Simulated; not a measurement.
Calculated with an electronic-structure code (gas phase, PBE0-D4/def2-TZVP geometries, no zero-point term in ΔE). CCSD(T)/CBS is the MP2 limit (def2-TZVPP, def2-QZVPP) plus CCSD(T) − MP2 in def2-TZVPP, frozen cores. This one scheme is used for every species. DFT in def2-TZVPP. B3LYP here is the variant with VWN-RPA as its local correlation; programs differ in this. def2 core potentials past Kr. For Ga, In outer-core shells are correlated without core-valence functions, which leaves a few kJ/mol of doubt a bond. Scalar relativity is left out up to krypton. Each species was taken in one conformer, which may not be the lowest.

Reaction (ligand exchange at a Ga–O bond): `[CH3][GaH][O][InH2]` + `C=N` → `C=[N][GaH][CH3]` + `[OH][InH2]`

CCSD(T)/CBS gives +46.7 kJ/mol.

Task: Another level gave +47.8 kJ/mol. Which?
A. PBE/def2-TZVPP
B. B3LYP/def2-TZVPP
C. ωB97M-V/def2-TZVPP
D. HF/def2-TZVPP

Result: D. HF/def2-TZVPP 47.8, PBE 32.6, B3LYP 37.4, ωB97M-V 42.6 kJ/mol.

Largest T1 diagnostic among the species: 0.017.

From PBE to PBE0 (25 % exact exchange), in def2-TZVPP and without D4, ΔE moves by +3.8 kJ/mol.

CCSD(T)/CBS has its own doubt, a few kJ/mol and more with outer-core shells, so smaller differences from it don't rank the levels.

Wall times of runs on species here (5 to 10 atoms): PBE0-D4/def2-TZVPP single point (4 runs), 0.8 to 3.9 s each; CCSD(T)/def2-TZVPP single point (4 runs), 2.5 s to 4.6 min each. They ran on 2 to 4 threads of AMD EPYC 7R13 or Arm Neoverse V1 (where recorded). Some hosts were shared with other jobs. The program was a development build.
